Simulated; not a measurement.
# Worked example: a bond strength in CH6FNSi (SMILES CN[SiH2]F)

CH6FNSi has 10 atoms, charge 0, and is taken as a singlet. As SMILES, `CN[SiH2]F`. Geometry: optimised at r2SCAN/def2-SVP. This is one conformer, not always the lowest.

| atom | x (Å) | y (Å) | z (Å) |
| --- | --- | --- | --- |
| C | -0.8574 | 0.8630 | -0.7097 |
| N | -0.5109 | -0.0792 | 0.3390 |
| Si | 1.0385 | -0.7444 | 0.6180 |
| F | 1.4600 | -1.9387 | -0.4159 |
| H | -1.3261 | 0.3862 | -1.5911 |
| H | -1.5453 | 1.6435 | -0.3411 |
| H | 0.0526 | 1.3746 | -1.0613 |
| H | -1.3142 | -0.5303 | 0.7680 |
| H | 1.0330 | -1.3503 | 1.9745 |
| H | 2.0529 | 0.3243 | 0.4227 |

Wanted: the dissociation energy of the Si3–N2 bond into doublet SiH2F and doublet CH4N (shapes relaxed at r2SCAN/def2-SVP, no zero-point term). 1 Eh = 2625.50 kJ/mol = 27.2114 eV. Totals in Eh; open shells run unrestricted unless said.

```tsv
level	program	CH6FNSi	doublet SiH2F	doublet CH4N
PBE/def2-SVP	unnamed code	-485.257010	-390.102407	-94.988232
r2SCAN/def2-SVP	unnamed code	-485.507140	-390.284067	-95.058569
B3LYP/def2-SVP	unnamed code	-485.658231	-390.374710	-95.119090
```

Work out the dissociation energy at each level.


1. PBE/def2-SVP: (-390.102407) + (-94.988232) − (-485.257010) = 0.166371 Eh = 436.8 kJ/mol = 4.53 eV.
2. r2SCAN/def2-SVP: (-390.284067) + (-95.058569) − (-485.507140) = 0.164504 Eh = 431.9 kJ/mol = 4.48 eV.
3. B3LYP/def2-SVP: (-390.374710) + (-95.119090) − (-485.658231) = 0.164431 Eh = 431.7 kJ/mol = 4.47 eV.

The levels span 432 to 437 kJ/mol; no measured value is set beside them. A bond enthalpy at 298 K also holds the loss of zero-point energy and thermal terms.

Run times: 9 timed runs behind this (inputs of 4 to 10 atoms) took 0.76 to 3.9 s of wall time each (median 1.9 s), on one thread of Arm Neoverse V1. Launch command of the longest: `dft run run.yaml --threads 1 --pin off --max-ram 3480MiB --events-out events.jsonl --progress --plain --runs-dir runs`. The hosts were shared, and the program was a development build.
